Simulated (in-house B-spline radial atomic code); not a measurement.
Whole-atom quantities along the 42-electron series, configuration 1s2 2s2 2p6 3s2 3p6 3d10 4s2 4p6 4d3/2(4) 4d5/2(2). Breit and QED terms are first order and not part of the total energy; the density at the nucleus is averaged over the nuclear charge. Computed with a B-spline radial code for spherical atoms: Dirac-Hartree-Fock, jj configuration that fills j = l - 1/2 first, finite nuclei.

```json
{"ion": "Am53+", "Z": "95", "E/Z² (Eh)": "-3.1497", "Σ<r²> (bohr²)": "1.792", "n(0)/Z³ (bohr⁻³)": "8.0069", "Lamb diamagnetic shielding (ppm)": "13003.7", "repulsion over attraction": "0.076243", "Breit energy (eV)": "1091.15", "self-energy (eV)": "1060.88", "vacuum polarisation (eV)": "-262.58"}
{"ion": "Cm54+", "Z": "96", "E/Z² (Eh)": "-3.1647", "Σ<r²> (bohr²)": "1.739", "n(0)/Z³ (bohr⁻³)": "8.511", "Lamb diamagnetic shielding (ppm)": "13240.3", "repulsion over attraction": "0.075215", "Breit energy (eV)": "1133.12", "self-energy (eV)": "1111.64", "vacuum polarisation (eV)": "-280"}
{"ion": "Bk55+", "Z": "97", "E/Z² (Eh)": "?", "Σ<r²> (bohr²)": "?", "n(0)/Z³ (bohr⁻³)": "?", "Lamb diamagnetic shielding (ppm)": "?", "repulsion over attraction": "?", "Breit energy (eV)": "?", "self-energy (eV)": "?", "vacuum polarisation (eV)": "?"}
{"ion": "Cf56+", "Z": "98", "E/Z² (Eh)": "-3.195", "Σ<r²> (bohr²)": "1.6393", "n(0)/Z³ (bohr⁻³)": "9.4274", "Lamb diamagnetic shielding (ppm)": "13726.8", "repulsion over attraction": "0.0732", "Breit energy (eV)": "1220.9", "self-energy (eV)": "1220.06", "vacuum polarisation (eV)": "-317.78"}
{"ion": "Es57+", "Z": "99", "E/Z² (Eh)": "-3.2103", "Σ<r²> (bohr²)": "1.5923", "n(0)/Z³ (bohr⁻³)": "9.9389", "Lamb diamagnetic shielding (ppm)": "13978.2", "repulsion over attraction": "0.072206", "Breit energy (eV)": "1266.87", "self-energy (eV)": "1277.95", "vacuum polarisation (eV)": "-338.63"}
{"ion": "Fm58+", "Z": "100", "E/Z² (Eh)": "-3.2259", "Σ<r²> (bohr²)": "1.5472", "n(0)/Z³ (bohr⁻³)": "10.451", "Lamb diamagnetic shielding (ppm)": "14234.9", "repulsion over attraction": "0.071222", "Breit energy (eV)": "1314.28", "self-energy (eV)": "1338.48", "vacuum polarisation (eV)": "-360.77"}
{"ion": "Md59+", "Z": "101", "E/Z² (Eh)": "-3.2416", "Σ<r²> (bohr²)": "1.5038", "n(0)/Z³ (bohr⁻³)": "11.031", "Lamb diamagnetic shielding (ppm)": "14498.1", "repulsion over attraction": "0.070245", "Breit energy (eV)": "1363.21", "self-energy (eV)": "1401.87", "vacuum polarisation (eV)": "-384.57"}
{"ion": "No60+", "Z": "102", "E/Z² (Eh)": "-3.2575", "Σ<r²> (bohr²)": "1.462", "n(0)/Z³ (bohr⁻³)": "11.652", "Lamb diamagnetic shielding (ppm)": "14767.7", "repulsion over attraction": "0.069274", "Breit energy (eV)": "1413.71", "self-energy (eV)": "1468.27", "vacuum polarisation (eV)": "-410.02"}
{"ion": "Lr61+", "Z": "103", "E/Z² (Eh)": "-3.2736", "Σ<r²> (bohr²)": "1.4217", "n(0)/Z³ (bohr⁻³)": "12.252", "Lamb diamagnetic shielding (ppm)": "15043.1", "repulsion over attraction": "0.068315", "Breit energy (eV)": "1465.77", "self-energy (eV)": "1537.86", "vacuum polarisation (eV)": "-436.97"}
{"ion": "Rf62+", "Z": "104", "E/Z² (Eh)": "-3.29", "Σ<r²> (bohr²)": "1.3829", "n(0)/Z³ (bohr⁻³)": "12.957", "Lamb diamagnetic shielding (ppm)": "15326.5", "repulsion over attraction": "0.067358", "Breit energy (eV)": "1519.56", "self-energy (eV)": "1610.98", "vacuum polarisation (eV)": "-466.08"}
{"ion": "Db63+", "Z": "105", "E/Z² (Eh)": "-3.3067", "Σ<r²> (bohr²)": "1.3455", "n(0)/Z³ (bohr⁻³)": "13.712", "Lamb diamagnetic shielding (ppm)": "15617.4", "repulsion over attraction": "0.066408", "Breit energy (eV)": "1575.1", "self-energy (eV)": "1687.88", "vacuum polarisation (eV)": "-497.27"}
{"ion": "Sg64+", "Z": "106", "E/Z² (Eh)": "?", "Σ<r²> (bohr²)": "?", "n(0)/Z³ (bohr⁻³)": "?", "Lamb diamagnetic shielding (ppm)": "?", "repulsion over attraction": "?", "Breit energy (eV)": "?", "self-energy (eV)": "?", "vacuum polarisation (eV)": "?"}
{"ion": "Bh65+", "Z": "107", "E/Z² (Eh)": "?", "Σ<r²> (bohr²)": "?", "n(0)/Z³ (bohr⁻³)": "?", "Lamb diamagnetic shielding (ppm)": "?", "repulsion over attraction": "?", "Breit energy (eV)": "?", "self-energy (eV)": "?", "vacuum polarisation (eV)": "?"}
{"ion": "Hs66+", "Z": "108", "E/Z² (Eh)": "-3.3583", "Σ<r²> (bohr²)": "1.241", "n(0)/Z³ (bohr⁻³)": "16.349", "Lamb diamagnetic shielding (ppm)": "16540", "repulsion over attraction": "0.063586", "Breit energy (eV)": "1752.97", "self-energy (eV)": "1943.39", "vacuum polarisation (eV)": "-605.17"}
{"ion": "Mt67+", "Z": "109", "E/Z² (Eh)": "-3.376", "Σ<r²> (bohr²)": "1.2086", "n(0)/Z³ (bohr⁻³)": "17.234", "Lamb diamagnetic shielding (ppm)": "16863.9", "repulsion over attraction": "0.062661", "Breit energy (eV)": "1816.12", "self-energy (eV)": "2036.46", "vacuum polarisation (eV)": "-645.82"}
{"ion": "Ds68+", "Z": "110", "E/Z² (Eh)": "-3.394", "Σ<r²> (bohr²)": "1.1772", "n(0)/Z³ (bohr⁻³)": "18.231", "Lamb diamagnetic shielding (ppm)": "17198.2", "repulsion over attraction": "0.061738", "Breit energy (eV)": "1881.45", "self-energy (eV)": "2136.08", "vacuum polarisation (eV)": "-689.71"}
```

Problem. Fill in the row of Bk55+.

Solution. E/Z² (Eh): -3.1798; Σ<r²> (bohr²): 1.6881; n(0)/Z³ (bohr⁻³): 8.9688; Lamb diamagnetic shielding (ppm): 13481.1; repulsion over attraction: 0.074202; Breit energy (eV): 1176.34; self-energy (eV): 1164.67; vacuum polarisation (eV): -298.32.

Problem. Fill in the row of Sg64+.

Solution. E/Z² (Eh): -3.3236; Σ<r²> (bohr²): 1.3094; n(0)/Z³ (bohr⁻³): 14.521; Lamb diamagnetic shielding (ppm): 15916.2; repulsion over attraction: 0.065463; Breit energy (eV): 1632.46; self-energy (eV): 1768.89; vacuum polarisation (eV): -530.7.

Problem. Fill in the row of Bh65+.

Solution. E/Z² (Eh): -3.3408; Σ<r²> (bohr²): 1.2746; n(0)/Z³ (bohr⁻³): 15.388; Lamb diamagnetic shielding (ppm): 16223.4; repulsion over attraction: 0.064523; Breit energy (eV): 1691.71; self-energy (eV): 1854.33; vacuum polarisation (eV): -566.54.

Problem. With what power of Z does the column «self-energy (eV)» change over this range?

Solution. A fit of the logarithm of its size against log Z from Z = 95 to 110 has slope 4.77. One-loop self-energy scales as Z⁴F(Zα), where F varies slowly.

Run times: 16 timed runs behind this needed 0.33 to 0.6 s of wall time each (median 0.53 s), on one thread (processor not recorded).
